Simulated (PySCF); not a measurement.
Isomers of C8H8OS, mass 152.030 u with the commonest isotopes. Method used: PBE0/pcSseg-1 in PySCF (dipole) on a GFN2-xTB geometry, gas phase. One conformer each, none proved a minimum here; rigid rotors.

Question: Order these by rotational constant C, smallest first.
A. `[O:1]=[S@@:2]1[CH2:3][CH2:4][c:5]2[cH:6][cH:7][cH:8][cH:9][c:10]21` with O1–S2–C3–C4 -75°, S2–C3–C4–C5 -35°, C3–C4–C5–C6 -159°, O1–S2–C10–C9 -89°
B. `[CH2:1]=[CH:2][S@@:3](=[O:4])[c:5]1[cH:6][cH:7][cH:8][cH:9][cH:10]1` with C1–C2–S3–O4 3°, C2–S3–C5–C6 -101°
C. `[CH2:1]=[CH:2][O:3][C:4](=[CH2:5])[c:6]1[cH:7][cH:8][cH:9][s:10]1` with C1–C2–O3–C4 164°, C2–O3–C4–C5 -25°, O3–C4–C6–C7 -4°
D. `[CH3:1][C:2](=[O:3])[c:4]1[cH:5][cH:6][c:7]([SH:8])[cH:9][cH:10]1` with C1–C2–C4–C5 2°, C6–C7–S8–H 180°

Answer: D (493.6 MHz), C (545.7 MHz), B (742.8 MHz), A (777.0 MHz).

Question: Order these by out-of-plane moment Σ m c² = (Ia + Ib − Ic)/2, smallest first.
A. `[O:1]=[S@@:2]1[CH2:3][CH2:4][c:5]2[cH:6][cH:7][cH:8][cH:9][c:10]21` with O1–S2–C3–C4 -75°, S2–C3–C4–C5 -35°, C3–C4–C5–C6 -159°, O1–S2–C10–C9 -89°
B. `[CH2:1]=[CH:2][O:3][C:4](=[CH2:5])[c:6]1[cH:7][cH:8][cH:9][s:10]1` with C1–C2–O3–C4 164°, C2–O3–C4–C5 -25°, O3–C4–C6–C7 -4°
C. `[CH3:1][C:2](=[O:3])[c:4]1[cH:5][cH:6][c:7]([SH:8])[cH:9][cH:10]1` with C1–C2–C4–C5 2°, C6–C7–S8–H 180°
D. `[CH3:1][S@:2](=[O:3])[CH:4]1[c:5]2[cH:6][cH:7][cH:8][cH:9][c:10]21` with C1–S2–C4–C5 66°
E. `[CH2:1]=[CH:2][S@@:3](=[O:4])[c:5]1[cH:6][cH:7][cH:8][cH:9][cH:10]1` with C1–C2–S3–O4 3°, C2–S3–C5–C6 -101°

Answer: C (1.63 u·Å²), B (2.91 u·Å²), A (33.22 u·Å²), D (61.95 u·Å²), E (90.44 u·Å²).

Question: Order these by rotational constant A, largest first.
A. `[CH2:1]=[CH:2][O:3][C:4](=[CH2:5])[c:6]1[cH:7][cH:8][cH:9][s:10]1` with C1–C2–O3–C4 164°, C2–O3–C4–C5 -25°, O3–C4–C6–C7 -4°
B. `[CH2:1]=[CH:2][S@@:3](=[O:4])[c:5]1[cH:6][cH:7][cH:8][cH:9][cH:10]1` with C1–C2–S3–O4 3°, C2–S3–C5–C6 -101°
C. `[CH3:1][S@:2](=[O:3])[CH:4]1[c:5]2[cH:6][cH:7][cH:8][cH:9][c:10]21` with C1–S2–C4–C5 66°
D. `[CH3:1][C:2](=[O:3])[c:4]1[cH:5][cH:6][c:7]([SH:8])[cH:9][cH:10]1` with C1–C2–C4–C5 2°, C6–C7–S8–H 180°

Answer: D (3667 MHz), A (2931 MHz), C (2569 MHz), B (2364 MHz).

| SMILES | point group | Ia (u·Å²) | Ib (u·Å²) | Ic (u·Å²) | κ | μa (D) | μb (D) | μc (D) |
| --- | --- | --- | --- | --- | --- | --- | --- | --- |
| CC(=O)c1ccc(S)cc1 | near Cs | 137.81 | 889.26 | 1023.81 | -0.95 | 1.66 | 1.44 | 0.06 |
| C=C[S@@](=O)c1ccccc1 | C1 | 213.83 | 647.47 | 680.41 | -0.95 | 2.08 | 2.61 | 1.17 |
| O=[S@@]1CCc2ccccc21 | C1 | 216.92 | 499.93 | 650.41 | -0.70 | 2.41 | 2.33 | 2.30 |
| C[S@](=O)C1c2ccccc21 | C1 | 196.73 | 618.31 | 691.13 | -0.91 | 0.52 | 2.05 | 2.32 |
| C=COC(=C)c1cccs1 | C1 | 172.43 | 759.56 | 926.16 | -0.90 | 0.15 | 0.01 | 0.50 |

Cost: 5 timed runs behind this (PBE0/pcSseg-1 NMR shielding; inputs of 18 atoms) took 39 to 50 s of wall time each (median 44 s), on one thread of Arm Neoverse V1 (where recorded). Some hosts were shared with other jobs, which can slow a run.
